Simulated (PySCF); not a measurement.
## NMR parameters of Cu(AsMe3)F

Cu(AsMe3)F, C3H9AsCuF.

Geometry:
| atom | x (Å) | y (Å) | z (Å) |
| --- | --- | --- | --- |
| Cu1 | 0.035 | -0.029 | -2.610 |
| As2 | 0.004 | -0.009 | -0.370 |
| C3 | 1.334 | -1.100 | 0.531 |
| C4 | 0.273 | 1.711 | 0.489 |
| C5 | -1.633 | -0.615 | 0.480 |
| H6 | 1.220 | -1.034 | 1.623 |
| H7 | 2.337 | -0.756 | 0.243 |
| H8 | 1.220 | -2.145 | 0.211 |
| H9 | 1.240 | 2.122 | 0.171 |
| H10 | -0.519 | 2.403 | 0.169 |
| H11 | 0.258 | 1.611 | 1.584 |
| H12 | -2.464 | 0.027 | 0.156 |
| H13 | -1.846 | -1.645 | 0.161 |
| H14 | -1.543 | -0.578 | 1.575 |
| F15 | 0.052 | -0.038 | -4.370 |

GIAO calculations in PySCF on the PBE0-D3(BJ)/def2-SVP structure: isolated species, non-relativistic, equivalent atoms averaged; basis pcSseg-1 (pcSseg-2 on Cu).

(1) Give the isotropic shieldings (ppm) with B3LYP, PBE, PBE0.

(2) And the chemical shifts, against references computed in the same way?

(3) Which part of the shielding of As2 depends on the functional?

(4) What couplings does PBE/pcJ-1 (pcSseg-1 on As, pcSseg-1 on Cu) (spin–dipole term only in couplings to heteroatoms) give?

Answers

(1) 
```json
{"atoms": "As2", "environment": "arsenic bonded to 3 C, Cu", "B3LYP": "1317", "PBE": "1307", "PBE0": "1383"}
{"atoms": "Cu1", "environment": "Cu bonded to As, F", "B3LYP": "1027", "PBE": "893", "PBE0": "1068"}
{"atoms": "F15", "environment": "fluorine bonded to Cu", "B3LYP": "395.5", "PBE": "344.5", "PBE0": "404.7"}
{"atoms": "C3/C4/C5", "environment": "carbon bonded to As, 3 H", "B3LYP": "163.8", "PBE": "163.5", "PBE0": "170.3"}
{"atoms": "H6/H7/H8/H9/H10/H11/H12/H13/H14", "environment": "hydrogen on a carbon bonded to As", "B3LYP": "30.24", "PBE": "30.02", "PBE0": "30.13"}
{"atoms": "HOMO–LUMO gap (eV)", "environment": "–", "B3LYP": "6.16", "PBE": "4.31", "PBE0": "6.58"}
```

(2) 
```csv
atoms,"nucleus, reference",B3LYP,PBE,PBE0
As2,"⁷⁵As, AsH3",547,565,527
F15,"¹⁹F, CFCl3",-223.6,-199.7,-227.5
C3/C4/C5,"¹³C, TMS",15.4,16.6,14.1
H6/H7/H8/H9/H10/H11/H12/H13/H14,"¹H, TMS",1.15,1.17,1.14
```

(3) Diamagnetic: B3LYP 2877, PBE 2877, PBE0 2877 ppm; paramagnetic: B3LYP -1559, PBE -1570, PBE0 -1494 ppm. The diamagnetic part, set mainly by inner electrons, hardly moves; the paramagnetic part goes with low-lying magnetically allowed excitations and carries the spread.

(4) ¹J(C3,H6) = 129.7, ²J(H6,H7) = -11.2, ³J(C3,H9) = 3.3 Hz (averaged over equivalent pairs; isotopes ¹³C, ¹H).

Relativistic effects, spin–orbit coupling among them, are left out; they matter for As and for the light atoms bonded to it. Unscaled 19F shifts against computed CFCl3 carry errors that often reach 10 to 50 ppm.

Timing: 4 timed runs behind this (inputs of 15 atoms) needed 41 to 73 s of wall time each, on one thread of Arm Neoverse V2. For example: B3LYP/pcSseg-1 Cu:pcSseg-2 NMR shielding, 41 s; PBE0/pcSseg-1 Cu:pcSseg-2 NMR shielding, 58 s; PBE/pcSseg-1 Cu:pcSseg-2 NMR shielding, 61 s. The times give a sense of scale, and aren't a controlled comparison. The hosts were shared, so the times are rough.
